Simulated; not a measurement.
Values are calculated unless marked as measured or tabulated.
Neutral meitnerium, configuration [Rn] 5f14 6d7 7s2 (a chosen configuration; the ground configuration is not known). Level of theory: scalar-relativistic Kohn-Sham, TASK exchange with Perdew-Wang LDA correlation, spin-polarised, spherical densities, finite nucleus; open shells are filled with parallel spins first (spin-orbit coupling, left out, can overturn this in heavy ions); meta-GGA in the generalised Kohn-Sham scheme; Fermi nuclear charge, rms radius 6.02 fm (estimated from 0.836 A^(1/3) + 0.57 fm) (a radial shooting solver on a logarithmic mesh with Libxc functionals). Some entries of the table are withheld. Estimate them.

orbital,occ.,eigenvalue (eV),<1/r> (bohr^-1),r(max) (bohr)
1s down,1,-178681.7,174.5,0.005669
1s up,1,-178681.7,174.5,0.005669
2s up,1,-35939.93,41.24,0.03618
2s down,1,-35939.80,41.24,0.03618
2p up,3,-27527.15,30.22,0.03305
2p down,3,-27527.03,30.22,0.03305
3s up,1,-9575.498,14.80,0.1043
3s down,1,-9575.455,14.80,0.1043
3p up,3,-7317.445,11.81,0.1119
3p down,3,-7317.403,11.81,0.1119
3d up,5,-5860.294,10.67,0.09256
3d down,5,-5860.207,10.67,0.09256
4s up,1,-2697.814,6.484,0.2312
4s down,1,-2697.729,6.484,0.2312
4p up,3,-1964.069,5.351,0.2565
4p down,3,-1963.994,5.351,0.2565
4d up,5,-1407.224,4.795,0.2590
4d down,5,-1407.126,4.795,0.2590
4f up,7,-877.6374,4.439,0.2190
4f down,7,-877.5383,4.439,0.2190
5s up,1,-679.6652,3.051,0.4633
5s down,1,-679.4518,3.051,0.4633
5p up,3,-437.3443,2.520,0.5273
5p down,3,-437.1649,2.519,0.5273
5d up,5,-236.4824,2.144,0.5813
5d down,5,-236.3089,2.144,0.5814
6s up,1,-116.6891,1.357,0.9338
6s down,1,-115.9410,1.364,0.9319
6p up,3,-53.9007,1.037,(1)
6p down,3,-52.1690,1.048,(2)
5f up,7,-51.2313,(3),0.6537
5f down,7,-50.7687,(4),0.6534
7s up,1,-9.6904,0.4973,2.238
7s down,1,-8.0093,0.4699,2.309
6d up,5,-7.0746,(5),1.529
6d down,2,-4.5814,(6),1.515

Answer. 
(1) 6p up r(max) (bohr): 1.137
(2) 6p down r(max) (bohr): 1.130
(3) 5f up <1/r> (bohr^-1): 1.679
(4) 5f down <1/r> (bohr^-1): 1.686
(5) 6d up <1/r> (bohr^-1): 0.6730
(6) 6d down <1/r> (bohr^-1): 0.6595

The calculation behind this took 0.35 s of wall time on one thread (processor not recorded).
